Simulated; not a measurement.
Relaxation of Ge₃C₂ with RKS PBE-D4/def2-SVP.

```sh
$ dft run in.yaml --threads 4 --pin off --events-out ev --progress --plain --max-ram 8704MiB
```

```yaml
crystal:
  periodic: [false, false, false]
  atoms:
    - {symbol: Ge, position_ang: [0.552370, 0.014560, 1.957630]}
    - {symbol: Ge, position_ang: [-0.236440, -1.461100, 0.173970]}
    - {symbol: Ge, position_ang: [0.615540, -0.153990, -1.685590]}
    - {symbol: C, position_ang: [-0.764300, 0.916440, -0.790280]}
    - {symbol: C, position_ang: [-0.167180, 0.684080, 0.344280]}
basis:
  gaussian: {orbitals: def2-SVP}
hamiltonian: {xc: pbe, dispersion: d4}
scf: {lower_state_search: "off"}
output: {orbitals: {seedname: orbitals}}
relax: {f_tol: 0.02, max_steps: 100}
```

It took 9 s on 4 threads of Intel Xeon on a shared host.

Positions (Å) and forces (eV/Å) at steps 1, 2, 3, 4, 6 of 6:

```xyz
5
step=1 energy=-171575.3000 eV
Ge    0.552    0.015    1.958    0.564   -0.159    0.881
Ge   -0.236   -1.461    0.174   -0.418   -1.305    0.474
Ge    0.616   -0.154   -1.686    0.615    0.244   -0.808
C    -0.764    0.916   -0.790   -0.795    0.582   -1.113
C    -0.167    0.684    0.344    0.034    0.639    0.566
5
step=2 energy=-171575.4299 eV
Ge    0.591    0.011    1.958    0.213   -0.064    0.276
Ge   -0.267   -1.512    0.206   -0.086   -0.432    0.091
Ge    0.648   -0.128   -1.694    0.157    0.026   -0.100
C    -0.770    0.934   -0.819   -0.156    0.215   -0.155
C    -0.202    0.695    0.349   -0.128    0.256   -0.112
5
step=3 energy=-171575.4515 eV
Ge    0.622    0.007    1.939    0.007   -0.010   -0.005
Ge   -0.278   -1.555    0.223    0.003   -0.024    0.004
Ge    0.666   -0.121   -1.669    0.043   -0.028    0.054
C    -0.771    0.965   -0.838   -0.016    0.038    0.190
C    -0.238    0.704    0.346   -0.038    0.025   -0.243
5
step=4 energy=-171575.4463 eV rejected
Ge    0.641    0.004    1.915   -0.005    0.013    0.014
Ge   -0.291   -1.556    0.218    0.029   -0.066    0.015
Ge    0.698   -0.133   -1.635   -0.269    0.172    0.115
C    -0.805    0.980   -0.831    0.271   -0.111   -0.147
C    -0.244    0.705    0.333   -0.025   -0.007    0.003
5
step=6 energy=-171575.4544 eV
Ge    0.632    0.006    1.922   -0.005    0.004   -0.002
Ge   -0.282   -1.567    0.226    0.004   -0.001    0.000
Ge    0.676   -0.122   -1.643   -0.006    0.000    0.002
C    -0.782    0.981   -0.840    0.001    0.007   -0.003
C    -0.244    0.703    0.335    0.006   -0.010    0.003
```

The restricted singlet is unstable towards broken spin symmetry in Hartree–Fock (as tested in another run); at PBE-D4/def2-SVP this wasn't settled. Another isomer (singlet) lies 0.21 eV lower at PBE0-D4/def2-TZVP; other spin states weren't run for this one.
